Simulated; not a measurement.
Reactions of `F[BH][GaH][F]`.

Gas-phase electronic energies from the program, PBE0-D4/def2-TZVP geometries. CCSD(T)/CBS adds triple-zeta CCSD(T) − MP2 to the extrapolated MP2 energy (def2 sets, frozen cores). This one scheme is used for every species. Functionals use def2-TZVPP. Elements past krypton have def2 core potentials. For Br, Ga, Ge, I, Se, Te outer-core shells are correlated without core-valence functions, which leaves a few kJ/mol of doubt a bond. Scalar relativity is left out up to krypton. Each species was taken in one conformer, which may not be the lowest.

| reaction | CCSD(T)/CBS(def2) (kJ/mol) |
| --- | --- |
| `F[BH][GaH][F]` + `ClBBr` → `[F][GaH][Br]` + `FBBCl` | -47 |
| `F[BH][GaH][F]` + dimethyl telluride → `C[Te]BF` + `[CH3][GaH][F]` | -117 |
| `F[BH][GaH][F]` + `[SiH3][GeH2][SH]` → `F[BH][GeH2][SH]` + `[F][GaH][SiH3]` | ? |
| `F[BH][GaH][F]` + silanol → `FBO[SiH3]` + `[F][GaH2]` | -176 |
| `F[BH][GaH][F]` + HI → `[F][GaH][I]` + `BF` | ? |
| `F[BH][GaH][F]` + `C[SeH]` → `C[Se][GaH][F]` + `BF` | -136 |

**Question.** Fill in the missing values. (Best estimate.)

**Answer.** The calculation gave: `F[BH][GaH][F]` + `[SiH3][GeH2][SH]` → `F[BH][GeH2][SH]` + `[F][GaH][SiH3]`: -12.1 kJ/mol; `F[BH][GaH][F]` + HI → `[F][GaH][I]` + `BF`: -157.9 kJ/mol.

Largest T1 diagnostic: 0.015, for `F[BH][GaH][F]`.

Wall times of runs on species here (2 to 9 atoms): PBE0-D4/def2-TZVPP single point (18 runs), 0.3 to 5.5 s each; PBE0-D4/def2-TZVP vibrational analysis (18 runs), 2.1 s to 3.5 min each. They ran on 2 to 4 threads of various AMD EPYC, Arm Neoverse and Intel Xeon processors (where recorded). Some hosts were shared, so the times are rough. The program was a development build.
